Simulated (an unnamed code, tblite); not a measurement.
Spin states of [CoH(CN)5]3- (C5HCoN5³⁻), formally d⁶, each relaxed with PBE-D4/def2-SVP in the unnamed code. Electronic energies in the gas phase.

The xTB rows come from tblite. A multiply charged anion in the gas phase is held together partly by the finite basis. In the triplet geometry the species has come apart into loosely held pieces.

Singlet geometry (C4v within 0.1 Å):

```xyz
12

Co   -0.090    0.089   -0.066
H    -1.042    1.025   -0.762
C     1.150   -1.131    0.841
N     1.902   -1.870    1.391
C    -0.904   -1.267   -1.134
N    -1.434   -2.084   -1.816
C     0.514    1.650    0.849
N     0.864    2.645    1.399
C    -1.486   -0.108    1.220
N    -2.378   -0.205    2.001
C     1.096    0.491   -1.505
N     1.808    0.765   -2.418
```

Triplet geometry (Cs within 0.1 Å):

```
atom    x (Å)    y (Å)    z (Å)
 Co1  -0.6367  -0.9220  -2.0060
  H2   0.4649  -0.9428  -0.9555
  C3  -2.2213   0.2013  -1.8781
  N4  -3.1856   0.8863  -1.7982
  C5  -1.3292  -2.2985  -0.9034
  N6  -1.7306  -3.1620  -0.1960
  C7   0.4643   0.4394  -2.7300
  N8   1.1802   1.2816  -3.1605
  C9  -0.6091  -2.0152  -3.6175
 N10  -0.5855  -2.6837  -4.5964
 C11   4.5707   4.5266  11.2689
 N12   3.6180   4.6890  10.5727
```

Quintet geometry (Cs within 0.1 Å):

```csv
atom,x (Å),y (Å),z (Å)
Co1,0.030,-0.102,0.117
H2,-1.191,-1.262,0.898
C3,0.843,1.452,-1.223
N4,1.342,2.279,-1.912
C5,1.881,-0.502,1.203
N6,2.870,-0.744,1.812
C7,-1.919,0.263,-0.965
N8,-2.964,0.420,-1.506
C9,-0.689,1.147,1.754
N10,-1.067,1.783,2.683
C11,0.343,-1.870,-1.118
N12,0.522,-2.865,-1.742
```

Run but left out: HF/def2-SVPD, MP2/def2-SVPD (triplet: ⟨S²⟩ 2.60, where a pure state has 2.00).

Only these spin states were relaxed. The triplet has fallen apart into loose fragments. The triplet has other bonds than the singlet, so the gap mixes isomer and spin.

(1) Estimate which spin state lies lowest at each of these levels, and by how much: GFN1-xTB; GFN2-xTB; PBE-D4/def2-TZVPD; BLYP-D4/def2-TZVPD; r2SCAN-D4/def2-TZVPD; r2SCANh-D4/def2-TZVPD; PBE0-D4/def2-TZVPD.

## Answers

(1) 
| level | triplet − singlet (kcal/mol) | quintet − singlet (kcal/mol) | lowest of these | remarks |
| --- | --- | --- | --- | --- |
| GFN1-xTB | -0.2 | 137.1 | tie | loose geometry (triplet) |
| GFN2-xTB | -0.3 | 121.4 | tie | loose geometry (triplet) |
| PBE-D4/def2-TZVPD | -26.8 | 98.9 | triplet | HOMO above zero (quintet), HOMO above zero (singlet), HOMO above zero (triplet), loose geometry (triplet), restricted singlet, untested (singlet) |
| BLYP-D4/def2-TZVPD | -32.4 | 88.8 | triplet | HOMO above zero (quintet), HOMO above zero (singlet), HOMO above zero (triplet), loose geometry (triplet), restricted singlet, untested (singlet) |
| r2SCAN-D4/def2-TZVPD | -30.4 | 82.4 | triplet | HOMO above zero (quintet), HOMO above zero (singlet), HOMO above zero (triplet), loose geometry (triplet), restricted singlet, untested (singlet) |
| r2SCANh-D4/def2-TZVPD | -33.9 | 69.8 | triplet | HOMO above zero (quintet), HOMO above zero (singlet), HOMO above zero (triplet), loose geometry (triplet), restricted singlet, untested (singlet) |
| PBE0-D4/def2-TZVPD | -36.2 | 65.0 | triplet | HOMO above zero (quintet), HOMO above zero (singlet), HOMO above zero (triplet), loose geometry (triplet), restricted singlet, untested (singlet) |

Change of the quintet − singlet gap on mixing in exact exchange, in kcal/mol: PBE to PBE0 (25 % exact exchange) -33.9; r2SCAN to r2SCANh (10 % exact exchange) -12.6. The xTB methods have no term that favours high spin, so they put low spin too low.

Time and hardware: 24 timed runs behind this (inputs of 12 atoms; 1 unconverged or failed), on 1 to 6 threads of Intel Xeon at 2.7 GHz. Of these: PBE-D4/def2-TZVPD single point in the unnamed code (3 runs), 9 to 14 s each on 6 threads; BLYP-D4/def2-TZVPD single point in the unnamed code (3 runs), 7.5 to 31 s each on 6 threads; PBE-D4/def2-SVP relaxation in the unnamed code (2 runs), 11 to 43 s each on 6 threads; r2SCANh-D4/def2-TZVPD single point in the unnamed code (3 runs), 16 s to 2.3 min each on 6 threads; PBE0-D4/def2-TZVPD single point in the unnamed code (3 runs), 16 s to 2.7 min each on 6 threads. Each time covers all that its run computed. The hosts were shared, so the times are rough. The unnamed code was a development build.
